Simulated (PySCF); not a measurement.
An unknown is described by computed data only.

Formula: C5H5F3O2.

- NMR, other nuclei: isotropic shieldings of nuclei other than C and H, by class: -83 (1 O), 115 (1 O), 252 (3 F) ppm [GIAO PBE0/pcSseg-1]
- Dipole: 2.82 D [PBE0/def2-SVPD]
- 13C NMR: chemical shifts (computed TMS as zero) by class: 171.3 (1 C), 153.2 (1 C), 134.7 (1 C), 129.5 (1 C), 37.1 (1 C) ppm [GIAO PBE0/pcSseg-1]
- Rotational structure: rotational constants A, B, C: 3.009, 0.645, 0.605 GHz [GFN2-xTB]
- 1H NMR: chemical shifts (computed TMS as zero) by class: 6.95 (1 H), 6.34 (1 H), 6.30 (1 H), 4.30 (2 H) ppm [GIAO PBE0/pcSseg-1]
- UV, first state: lowest singlet excitation: 4.73 eV (262 nm, f = 0.001) [TDDFT PBE0/def2-SVPD]
- UV, strongest line: among the 6 lowest singlet transitions: S2 at 6.21 eV (200 nm, f = 0.341) [TDDFT PBE0/def2-SVPD]
- Triplet: lowest triplet excitation (Tamm–Dancoff): 3.78 eV [TDA PBE0/def2-SVPD]
- Polarisability: 71.0 au [PBE0/def2-SVPD]

The electronic properties come from PySCF, for the isolated species, density fitting. Levels stand in brackets. NMR shifts are as computed; neighbouring signals can stand in another order in a measured spectrum. Geometry: GFN2-xTB, one conformer, isolated molecule. Each NMR value is the plain mean over a class of atoms that symmetry, rotation or inversion makes alike.

Question: What is the compound? Reason from the data.

Answer: Numbering: `[O:1]=[C:2]([OH:3])/[CH:4]=[CH:5]\[CH2:6][C:7]([F:8])([F:9])[F:10]`. Its formula, C5H5F3O2, gives 2 degrees of unsaturation: 0 rings and 2 π bonds in the structure found. 5 carbons fall into 5 classes; from least to most shielded: carboxylic acid carbon [C2] (171.3 ppm), alkene CH carbon [C5] (153.2 ppm), CF3 carbon [C7] (134.7 ppm), alkene CH carbon [C4] (129.5 ppm), allylic carbon [C6] (37.1 ppm). Hydrogen classes from least to most shielded: 1 H on an alkene CH carbon, C5 (6.95 ppm), 1 H on an alkene CH carbon, C4 (6.34 ppm), 1 H on an acid hydroxyl oxygen, O3 (6.30 ppm), 2 H on an allylic carbon, C6 (4.30 ppm, a mean of values up to 3.3 ppm apart in this geometry). The other shieldings belong to: -83 ppm, acid carbonyl oxygen [O1]; 115 ppm, acid hydroxyl oxygen [O3]; 252 ppm, fluorine of a CF3 group [F8/F9/F10]. S1 is mainly HOMO→LUMO (weight 0.89); the largest Löwdin shares of the orbital it empties are 0.57 on the acid carbonyl oxygen, 0.10 on an alkene CH carbon, 0.09 on the acid hydroxyl oxygen and 0.07 on the carboxylic acid carbon, of the orbital it fills 0.28 on an alkene CH carbon, 0.19 on an alkene CH carbon, 0.18 on the carboxylic acid carbon and 0.13 on the acid carbonyl oxygen. The optimised geometry has point group C1 and is an asymmetric top. Structure: `O=C(O)/C=C\CC(F)(F)F`. Computed isomers that give other values at the same levels: `FC(F)(F)O[C@@H]1C=CCO1` (13C chemical shifts (computed TMS as zero) by class: 143.5 (1 C), 133.3 (1 C), 130.3 (1 C), 112.2 (1 C), 81.0 (1 C) ppm); `COC(=O)/C=C/C(F)(F)F` (13C chemical shifts (computed TMS as zero) by class: 171.6 (1 C), 142.4 (1 C), 136.6 (1 C), 131.8 (1 C), 54.7 (1 C) ppm); `C=C(C(=O)OCF)C(F)F` (13C chemical shifts (computed TMS as zero) by class: 169.4 (1 C), 143.7 (1 C), 141.6 (1 C), 116.6 (1 C), 96.7 (1 C) ppm). The assignments are read from this structure; whether some other isomer fits the data as well wasn't checked.

Shape of the structure used: `[O:1]=[C:2]([OH:3])/[CH:4]=[CH:5]\[CH2:6][C:7]([F:8])([F:9])[F:10]`: O1–C2–C4–C5 7°, C4–C5–C6–C7 123°, C5–C6–C7–F8 59°, H–O3–C2–O1 -1°.

Wall times with 15 atoms in the input: PBE0/pcSseg-1 NMR shielding (4 runs), 17 to 35 s each; TDDFT PBE0/def2-SVPD, 51 s. They ran on one thread of various AMD EPYC, Arm Neoverse and Intel Xeon processors (where recorded). The times give a sense of scale, and aren't a controlled comparison. Some hosts were shared with other jobs, which can slow a run.
